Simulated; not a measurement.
Reactions of `P[SiH2][AlH][Cl]`.

Calculated with an electronic-structure code (gas phase, PBE0-D4/def2-TZVP geometries, no zero-point term in ΔE). CBS: MP2 limit from def2 TZ/QZ plus the TZ coupled-cluster correction, frozen cores. This one scheme is used for every species. Functionals use def2-TZVPP. B3LYP here is the variant with VWN-RPA as its local correlation; programs differ in this. Elements past krypton have def2 core potentials. For As, Sb outer-core shells are correlated without core-valence functions, which leaves a few kJ/mol of doubt a bond. Scalar relativity is left out up to krypton. Each species was taken in one conformer, which may not be the lowest.

```tsv
reaction	PBE0-D4 (kcal/mol)	MP2/CBS(def2) (kcal/mol)	B3LYP-D4 (kcal/mol)
`P[SiH2][AlH][Cl]` + `[OH][SbH2]` → `P[O][SbH2]` + `[SiH3][AlH][Cl]`	11.0	8.6	7.4
`P[SiH2][AlH][Cl]` + CH₃SH → `C[S][AlH][Cl]` + `[SiH3]P`	-21.9	-26.3	-23.4
`P[SiH2][AlH][Cl]` + `N=C=O` → `O=C=[N][AlH][Cl]` + `[SiH3]P`	-28.7	-34.6	-32.4
`P[SiH2][AlH][Cl]` + `O[SiH2]O` → `O[SiH2]OP` + `[SiH3][AlH][Cl]`	12.1	10.6	8.5
`P[SiH2][AlH][Cl]` + `C#C` → `C#C[SiH2]P` + `[AlH2][Cl]`	-3.5	-8.1	-5.9
`P[SiH2][AlH][Cl]` + `O[AsH2]` → `PO[AsH2]` + `[SiH3][AlH][Cl]`	12.4	10.1	8.7
`P[SiH2][AlH][Cl]` + `N=C(F)F` → `FC(F)=NP` + `[SiH3][AlH][Cl]`	13.6	12.3	10.8
`P[SiH2][AlH][Cl]` + PH₃ → `PP` + `[SiH3][AlH][Cl]`	6.2	5.9	5.7
`P[SiH2][AlH][Cl]` + CH₃OH → `CO[SiH2]P` + `[AlH2][Cl]`	-14.4	-20.4	-18.8
`P[SiH2][AlH][Cl]` + `N[SiH3]` → `[SiH3][NH][AlH][Cl]` + `[SiH3]P`	-19.7	-25.2	-23.1
```

Question: Give the CCSD(T)/CBS values in the same order. (An estimate is asked.)

Answer: The calculation gave: 8.4, -24.1, -32.4, 9.8, -5.9, 9.8, 12.5, 5.9, -18.4, -23.4 kcal/mol.

Largest T1 diagnostic: 0.018, for `N=C=O`.

Wall-clock times of runs on species here (4 to 11 atoms): PBE0-D4/def2-TZVPP single point (24 runs), 0.35 to 5.5 s each; B3LYP-D4/def2-TZVPP single point (24 runs), 0.45 to 8.5 s each; PBE0-D4/def2-TZVP relaxation (24 runs), 1.8 to 67 s each; CCSD(T)/def2-TZVPP single point (24 runs), 0.85 s to 2.1 min each; PBE0-D4/def2-TZVP vibrational analysis (23 runs), 2.9 s to 3.2 min each. They ran on 2 to 4 threads of various AMD EPYC, Arm Neoverse and Intel Xeon processors (where recorded). Some hosts were shared, so the times are rough. The program was a development build.
